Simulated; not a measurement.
Cu(pzH)(SMe) (C4H7CuN2S). Charge 0, multiplicity 1. Geometry r2SCAN-D4/def2-SVP, basis def2-TZVP.

| run | HOMO (eV) | LUMO (eV) |
| --- | --- | --- |
| A | -4.87 | -1.08 |
| B | -7.44 | 1.08 |
| C | -3.85 | -1.92 |
| D | -4.01 | -1.80 |
| E | -4.48 | -1.45 |

LC-ωPBE has ω = 0.4 bohr⁻¹. HSE06 is defined as in plane-wave codes, on full-range PBE exchange. Another isomer (singlet) lies 0.12 eV lower at PBE0-D4/def2-TZVP; other spin states weren't run for this one.

The runs used HSE06, LC-ωPBE, PBE, PBE0, r2SCAN. Estimate which is which.

A PBE0 (25 % exact exchange); B LC-ωPBE (range-separated); C PBE (0 % exact exchange); D r2SCAN (0 % exact exchange); E HSE06 (range-separated). Exact exchange lowers occupied and raises empty levels; among semilocal functionals meta-GGAs tend to open the gap a little, and such runs are hard to tell apart. The gap grows from 1.94 eV (PBE) to 8.52 eV (LC-ωPBE).

Time and hardware: 5 timed runs behind this (inputs of 15 atoms) took 5.5 to 9 s of wall time each (median 8 s), on 4 threads of Arm Neoverse V2. The hosts were shared, so the times are rough. The program was a development build.
